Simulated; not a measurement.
Reactions of C2H9BSSi (`CB(S)C[SiH3]`).

Gas-phase electronic energies from the program, PBE0-D4/def2-TZVP geometries. CCSD(T)/CBS adds triple-zeta CCSD(T) − MP2 to the extrapolated MP2 energy (def2 sets, frozen cores). This one scheme is used for every species. Double bonds are as drawn, so ΔE can hold a change between cis and trans. Functionals use def2-TZVPP. No spin–orbit coupling; open shells (•) take unrestricted orbitals. Elements past krypton have def2 core potentials. For Ga, Ge, In, Mg outer-core shells are correlated without core-valence functions, which leaves a few kJ/mol of doubt a bond. Scalar relativity is left out up to krypton. One conformer a species, not always the lowest.

```csv
reaction,CCSD(T)/CBS(def2) (kJ/mol)
`CB(S)C[SiH3]` + `[CH3][Ga]([CH3])[F]` → `CB(C)C[SiH3]` + `[CH3][Ga]([F])[SH]`,-14
`CB(S)C[SiH3]` + `B/C=C/O` → `B/C=C/O[SiH3]` + `CB(C)S`,?
`CB(S)C[SiH3]` + `[NH2][GeH2][NH2]` → `CB(N)S` + `[NH2][GeH2][CH2][SiH3]`,?
`CB(S)C[SiH3]` + NH₃ → `CB(N)S` + `C[SiH3]`,-90
`CB(S)C[SiH3]` + CH₃OH → `COB(C)S` + `C[SiH3]`,-113
`CB(S)C[SiH3]` → `C[B]S`• + `[CH2][SiH3]`•,448
`CB(S)C[SiH3]` + `[OH][In]([Cl])[Cl]` → `[SiH3][O][In]([Cl])[Cl]` + `CB(C)S`,?
`CB(S)C[SiH3]` + `O[SiH2]F` → `F[SiH2]OC[SiH3]` + `CBS`,130
`CB(S)C[SiH3]` → `CCBS[SiH3]`,14
`CB(S)C[SiH3]` + `[OH][Mg][N]([SiH3])[SiH3]` → `[SiH3][O][Mg][N]([SiH3])[SiH3]` + `CB(C)S`,-115
```

(1) Fill in the missing values. (An estimate is asked.)

Largest T1 diagnostic: 0.015, for `C[B]S`•.

Results:

(1) The calculation gave: `CB(S)C[SiH3]` + `B/C=C/O` → `B/C=C/O[SiH3]` + `CB(C)S`: -62.9 kJ/mol; `CB(S)C[SiH3]` + `[NH2][GeH2][NH2]` → `CB(N)S` + `[NH2][GeH2][CH2][SiH3]`: -75.8 kJ/mol; `CB(S)C[SiH3]` + `[OH][In]([Cl])[Cl]` → `[SiH3][O][In]([Cl])[Cl]` + `CB(C)S`: -90.9 kJ/mol.

Wall-clock times of runs on species here (4 to 16 atoms): PBE0-D4/def2-TZVPP single point (24 runs), 0.46 to 5.5 s each on 2 to 4 threads, plus one NVIDIA H100 GPU for one of the runs; PBE0-D4/def2-TZVP vibrational analysis (19 runs), 7.5 s to 4.9 min each on 2 to 4 threads, plus one NVIDIA H100 GPU for one of the runs. They ran on various AMD EPYC, Arm Neoverse and Intel Xeon processors (where recorded). Some hosts and some GPUs were shared with other jobs. The program was a development build.
